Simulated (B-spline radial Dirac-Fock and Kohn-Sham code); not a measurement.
What relativity does to the binding energies of Np⁶⁷⁺

System: Np⁶⁷⁺, configuration 1s2 2s2 2p6 3s2 3p6 3d8.

Both columns are ΔSCF binding energies of the configuration average from a radial atomic solver: non-relativistic Hartree-Fock with a point nucleus, and Dirac-Fock with a finite nucleus and the Coulomb interaction alone, averaged over the two j levels with weights 2j+1.

```tsv
shell	Hartree-Fock (eV)	Dirac-Fock (eV)	shift (eV)	shift (%)
1s	107933.0	124179.9	+16246.88	+15.05
2s	22554.6	27155.0	+4600.37	+20.40
2p	21976.1	23640.5	+1664.43	+7.57
3s	8702.5	10023.3	+1320.75	+15.18
3p	8435.5	9002.1	+566.57	+6.72
3d	7983.5	8046.9	+63.46	+0.79
```

Relativity binds 1s, 2s, 2p, 3s, 3p, 3d more strongly, among those listed most of all 2s in relative terms.

Values without a named source are computed, but for edge energies of neutral atoms, which are taken from tables.
